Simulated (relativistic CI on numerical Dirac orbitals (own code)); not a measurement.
Db LXXXII: q coefficients and field-shift factors

Calculated at this level of theory: Dirac-Coulomb-Breit CI, separate exchange-only KLI orbitals for each configuration, derivatives by finite differences, unscaled Slater integrals, QED left out (own radial code, finite nucleus).

CI space (outside the closed core [Ne]): 3s²3p⁶3d⁶, 3s²3p⁵3d⁷, 3s²3p⁴3d⁸, 3s3p⁶3d⁷, 3p⁶3d⁸, 3s3p⁵3d⁸, 3s²3p⁶3d⁵4s, 3s²3p⁶3d⁵4p. Levels of other configurations are missing.

With x = (α/α₀)² − 1 an excitation energy changes as ω = ω₀ + qx; K = 2q/ω₀ is the relative enhancement. Terms are leading LS components, so labels can repeat. The field-shift factor is F = δν/δ⟨r²⟩ for the transition from the lowest level.

Lowest level 3s²3p⁶3d⁶ ³F4.

| Level | ω₀ (cm⁻¹) | q (cm⁻¹) | F (GHz/fm²) |
| --- | --- | --- | --- |
| 3s²3p⁶3d⁶ ³P2 | 116044 | 25880 | -0.0328 |
| 3s²3p⁶3d⁶ ³P0 | 389707 | 69840 | 18.5 |
| 3s²3p⁶3d⁶ ⁵D4 | 2852907 | 3.059e+06 | 501 |
| 3s²3p⁶3d⁶ ⁵D3 | 2860764 | 3.082e+06 | 501 |
| 3s²3p⁶3d⁶ ³H6 | 2926297 | 3.005e+06 | 502 |
| 3s²3p⁶3d⁶ ⁵D1 | 2931434 | 3.099e+06 | 504 |
| 3s²3p⁶3d⁶ ³G5 | 2938841 | 3.029e+06 | 502 |
| 3s²3p⁶3d⁶ ³F2 | 3051785 | 3.072e+06 | 501 |
| 3s²3p⁶3d⁶ ³D3 | 3068060 | 3.061e+06 | 505 |
| 3s²3p⁶3d⁶ ³P0 | 3175425 | 3.069e+06 | 506 |
| 3s²3p⁶3d⁶ ¹G4 | 3252271 | 3.067e+06 | 514 |
| 3s²3p⁶3d⁶ ³F3 | 3280435 | 3.081e+06 | 514 |
| 3s²3p⁶3d⁶ ³P1 | 3286063 | 3.114e+06 | 514 |

At this charge energies of transitions that change n are usually good to better than 1 %, and those within a shell (Δn = 0) to a few per cent.

Task: Which transition from the lowest level has the largest |K|?

Result: 3s²3p⁶3d⁶ ⁵D3 at 2860764 cm⁻¹, K = 2.15.
